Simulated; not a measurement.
FH6PSi2 (`F[SiH2]P[SiH3]`). The species carries charge 0 and has multiplicity 1.

Cartesian coordinates in Å:
```
F 1.522 1.922 -0.993
Si 0.421 0.825 -1.383
P 0.888 -1.045 -0.242
Si -0.387 -0.558 1.552
H -0.905 1.421 -1.075
H 0.530 0.546 -2.836
H -0.132 -1.769 -0.922
H -1.780 -0.187 1.191
H 0.257 0.582 2.253
H -0.414 -1.738 2.454
```

(1) List the harmonic frequencies (cm⁻¹, unscaled) at PBE0-D4/def2-TZVP. (Best estimate.)

(2) Is this a minimum?

(3) Give the ideal-gas thermochemistry at 298.15 K and 1 bar (rigid rotor, harmonic oscillator; point group C1, symmetry number 1).

(4) And at 400, 500, 600, 800 and 1000 K?

(5) Rotational constants (cm⁻¹)?

## Answers

(1) Computed: 30, 71, 137, 205, 436, 450, 473, 537, 617, 652, 725, 771, 861, 877, 917, 936, 945, 959, 2216, 2222, 2232, 2234, 2238, 2392.

(2) Yes, all 24 modes are real.

(3) Zero-point energy 144.3 kJ/mol; H(298) − E = 166.5 kJ/mol; entropy 366.0 J/(mol·K), of which translation 167.7, rotation 115.0, vibration 83.3; G(298) − E = 57.4 kJ/mol. Modes under 100 cm⁻¹ are hindered rotations or soft bends, so the harmonic entropy is rough.

(4) 
```csv
T (K),H − E (kJ/mol),S (J/mol/K),G − E (kJ/mol)
400,179.2,402.6,18.2
500,193.6,434.5,-23.7
600,209.3,463.2,-68.6
800,243.9,512.8,-166.4
1000,281.6,554.8,-273.2
```

(5) 0.1813, 0.05815, 0.05124.

Wall-clock times of runs on this molecule (10 atoms): PBE0-D4/def2-TZVP relaxation, 2.1 min; PBE0-D4/def2-TZVP vibrational analysis, 3.6 min. They ran on 2 threads of Arm Neoverse V1. The hosts were shared with other jobs. The program was a development build.
